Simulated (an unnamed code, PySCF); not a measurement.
Gas-phase reaction R1 → 2 P1, each structure at its B3LYP-D3(BJ)/def2-TZVP stationary point, reached from a drawn start (curvature not checked).
P1: H2O (SMILES O), charge 0, multiplicity 1.
R1, H4O2 (SMILES O.O) (charge 0, multiplicity 1):
```xyz
6

O     -1.653    -0.017     0.000
H     -0.687     0.077     0.000
H     -1.997     0.882     0.000
O      1.244     0.017     0.000
H      1.546    -0.480     0.768
H      1.546    -0.480    -0.768
```

P less R. No zero-point or thermal terms. One arrangement of each flexible species, with no search for the lowest. No counterpoise correction.

Correlated levels freeze the cores.

Programs: unnamed code (Gaussian basis) for Hartree–Fock, density functionals and correlated methods; PySCF for the D3/D4 terms. All values are computed, each at the level named.

```tsv
level	reaction energy (kJ/mol)
BLYP/def2-TZVPPD	17.3
B3LYP/def2-TZVPPD	19.0
B3LYP-D4/def2-TZVPPD	21.4
PBE0-D4/def2-TZVPPD	22.1
CAM-B3LYP/def2-TZVPPD	22.0
CAM-B3LYP-D3(BJ)/def2-TZVPPD	23.2
B2PLYP-D4/def2-TZVPPD	21.2
SCS-MP2/aug-cc-pVDZ	…
CCSD(T)/aug-cc-pVQZ	…
```

### Question
Fill in the missing entries.

### Answer

- SCS-MP2/aug-cc-pVDZ, reaction energy (kJ/mol): 20.2
- CCSD(T)/aug-cc-pVQZ, reaction energy (kJ/mol): 21.3

The unnamed code is a program for electronic structure.
